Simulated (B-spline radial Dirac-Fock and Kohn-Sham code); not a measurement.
## 3p3/2 emission of Bk⁴⁺

System: the Bk⁴⁺ ion, configuration [Rn] 5f7.

Input file task.json (cfg lists n, l and occupation; rrms is the nuclear radius in fm):

```json
{"items": [{
  "Z": 97,
  "q": 4,
  "cfg": [[1, 0, 2], [2, 0, 2], [2, 1, 6], [3, 0, 2], [3, 1, 6], [3, 2, 10], [4, 0, 2], [4, 1, 6], [4, 2, 10], [4, 3, 14], [5, 0, 2], [5, 1, 6], [5, 2, 10], [5, 3, 7], [6, 0, 2], [6, 1, 6]],
  "A": 247,
  "rrms": 5.8153,
  "do": ["binding", "quiet", "decay"],
  "holes": ["K", "L1", "L2", "L3", "M1", "M2", "M3", "M4", "M5", "N1", "N2", "N3", "N4", "N5", "N6", "N7"]
}]}
```

Run with: `python xray_run.py task.json out`

Model: a relativistic independent-particle model: LDA orbitals of the hole state, radiative multipoles to third order, Auger rates from the Coulomb interaction with a continuum orbital, Dirac-Fock energies. Program: a B-spline atomic structure program.

```
 line  multipole  energy (eV)  rate (s⁻¹)  share (%)
M3-M4         E1        630.0    2.73e+11     0.0930
M3-M5         E1        855.6    6.62e+12       2.25
M3-N1         E1       3230.1    4.59e+13       15.6
M3-N2         E2       3416.9    1.67e+11     0.0568
M3-N3         E2       3730.8    1.42e+11     0.0483
M3-N4         E1       4025.8    2.14e+13       7.28
   Mγ         E1       4082.4    1.58e+14       53.8
M3-N6         E2       4472.7    4.35e+11      0.148
M3-N7         E2       4487.5    2.59e+12      0.882
M3-O1         E1       4580.7    1.21e+13       4.13
M3-O4         E1       4852.2    5.01e+12       1.71
M3-O5         E1       4864.1    3.80e+13       12.9
M3-P1         E1       4933.2    2.62e+12      0.894
M3-O7         E2       4988.1    1.22e+11     0.0416
```

The listed lines hold 100.0 % of the radiative rate. The radiative width is 0.193 eV in the length form and 0.192 eV in the velocity form; the two differ because the transition energies are not eigenvalue differences of the potential that gave the orbitals.

Values without a named source are computed, but for edge energies of neutral atoms, which are taken from tables.
